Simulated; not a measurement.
A set of 12 reactions (ligand exchange), with CCSD(T)/CBS values in kJ/mol:

```json
{"reaction": "`F[SiH]([SiH3])S` + CH₃SH → `CS[SiH](F)S` + SiH₄", "ΔE": "-71.2"}
{"reaction": "`[SiH3][NH][AlH][Cl]` + `S[SiH]1CO1` → `[SiH3]S[SiH]1CO1` + `[NH2][AlH][Cl]`", "ΔE": "-10.9"}
{"reaction": "`C[SiH2][AlH][O][SiH3]` + `O[SiH3]` → `[SiH3][O][AlH][O][SiH3]` + `C[SiH3]`", "ΔE": "-168.6"}
{"reaction": "`O=[CH][GaH][F]` + H₂Se → `[F][GaH][SeH]` + `C=O`", "ΔE": "-134.3"}
{"reaction": "`N[SiH2][SiH2]N` + CH₃SH → `CS[SiH2][SiH2]N` + NH₃", "ΔE": "-24.7"}
{"reaction": "`[OH][Ga]([OH])[SH]` + H–F → `[OH][Ga]([OH])[F]` + H₂S", "ΔE": "15.7"}
{"reaction": "`C[Si](F)(F)F` + `N[SiH](O)O` → `O[SiH](O)N[Si](F)(F)F` + CH₄", "ΔE": "-75.0"}
{"reaction": "`O[SiH2][SnH2][Cl]` + NH₃ → `[NH2][SnH2][SiH2]O` + HCl", "ΔE": "100.5"}
{"reaction": "`NB(O)CF` + HCl → `OB(Cl)CF` + NH₃", "ΔE": "32.0"}
{"reaction": "`[NH2][In]([F])[SH]` + CH₃OH → `C[O][In]([NH2])[SH]` + H–F", "ΔE": "34.6"}
{"reaction": "`Cl[Si]([SeH])([SeH])[SeH]` + H₂Se → `[SeH][Si]([SeH])([SeH])[SeH]` + HCl", "ΔE": "27.5"}
{"reaction": "`O[SiH](Cl)Cl` + `O[Si](O)(F)F` → `O[SiH](Cl)O[Si](O)(F)F` + HCl", "ΔE": "-32.1"}
```

Calculated with an electronic-structure code (gas phase, PBE0-D4/def2-TZVP geometries, no zero-point term in ΔE). CBS: MP2 limit from def2 TZ/QZ plus the TZ coupled-cluster correction, frozen cores. This one scheme is used for every species. Functionals use def2-TZVPP. def2 core potentials past Kr. For Ga, In, Se, Sn outer-core shells are correlated without core-valence functions, which leaves a few kJ/mol of doubt a bond. Scalar relativity is left out up to krypton. One conformer a species, not always the lowest.

Give the mean, mean absolute and largest difference (level minus CCSD(T)/CBS, kJ/mol) for: PBE-D4, PBE0-D4, ωB97X-V, ωB97M-V, B2PLYP, PBE, PBE0, MP2/def2-TZVPP, SCS-MP2/def2-TZVPP, CCSD/def2-TZVPP, HF/def2-QZVPP, SCS-MP2/def2-QZVPP, MP2/CBS(def2), CCSD/CBS(def2). (Estimate.)

Computed: 
```tsv
level	mean	mean absolute	largest
PBE-D4	3.7	8.3	26.3
PBE0-D4	2.8	5.1	18.1
ωB97X-V	2.2	4.4	-12.4
ωB97M-V	1.5	3.9	10.7
B2PLYP	1.4	4.8	-13.1
PBE	6.1	9.6	24.9
PBE0	4.9	6.6	16.7
MP2/def2-TZVPP	-3.5	3.8	-9.7
SCS-MP2/def2-TZVPP	-2.1	4.4	-12.7
CCSD/def2-TZVPP	0.1	4.4	-10.9
HF/def2-QZVPP	2.5	14.9	27.4
SCS-MP2/def2-QZVPP	-1.7	3.7	-12.9
MP2/CBS(def2)	-2.7	4.5	-10.5
CCSD/CBS(def2)	0.9	2.3	4.2
```

The largest T1 diagnostic in the set is 0.016, for `O=[CH][GaH][F]` (customary mark 0.02).

CCSD(T)/CBS is a level of theory with its own doubt, and the functionals carry their triple-zeta basis error, so these figures describe this set and don't rank the functionals.

Wall times of runs on species here (2 to 14 atoms): PBE-D4/def2-TZVPP single point (40 runs), 0.2 to 16 s each on 2 to 4 threads, plus one NVIDIA H100 GPU for 3 of the runs; wB97X-V/def2-TZVPP single point (40 runs), 0.4 to 23 s each on 2 to 4 threads, plus one NVIDIA H100 GPU for 3 of the runs; CCSD(T)/def2-TZVPP single point (40 runs), 0.25 s to 7.1 min each on 2 to 4 threads, plus one NVIDIA H100 GPU for 10 of the runs; PBE0-D4/def2-TZVP vibrational analysis (30 runs), 1.2 s to 6.7 min each on 2 to 4 threads, plus one NVIDIA H100 GPU for 3 of the runs. They ran on various AMD EPYC, Arm Neoverse and Intel Xeon processors (where recorded). Some hosts and some GPUs were shared, and the program was a development build.
